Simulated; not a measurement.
The same atomization along the group F, Cl, I.

Computed with an electronic-structure code on PBE0-D4/def2-TZVP structures; ΔE is electronic, products minus reactants. CBS: MP2 limit from def2 TZ/QZ plus the TZ coupled-cluster correction, frozen cores. This one scheme is used for every species, atoms too. Functionals use def2-TZVPP. No spin–orbit coupling; open shells (•) take unrestricted orbitals. Spin–orbit coupling would lower the free atoms: a little for C, Cl, F; strongly for I. def2 core potentials past Kr. Bonds to I are less sure, by a few kJ/mol each and by 10 to 20 or more in all where they break to atoms, as the def2 sets lack core-valence functions.

| reaction | r2SCAN-D4 (kcal/mol) |
| --- | --- |
| `FC1C=CC1` → 4 C• + F• + 5 H• | 1014.9 |
| `ClC1C=CC1` → 4 C• + Cl• + 5 H• | 986.4 |
| `IC1C=CC1` → 4 C• + I• + 5 H• | 963.1 |

Give the CCSD(T)/CBS values in the same order. (Best estimate.)

The program gave: 1009.5, 980.4, 960.0 kcal/mol.

Largest T1 diagnostic: 0.011, for `FC1C=CC1`.

For atomizations the MP2-based limit and the directly extrapolated one differ by several kJ/mol either way, and by 10 to 25 for some Ge, Se and Sn compounds, so smaller differences from it don't rank the levels.

Wall-clock times of runs on species here (10 atoms): PBE0-D4/def2-TZVPP single point (3 runs), 3.2 to 3.7 s each; PBE0-D4/def2-TZVP vibrational analysis (2 runs), 2.1 to 3.6 min each. They ran on 2 to 4 threads of Arm Neoverse V1 (where recorded). Some hosts were shared, so the times are rough. The program was a development build.
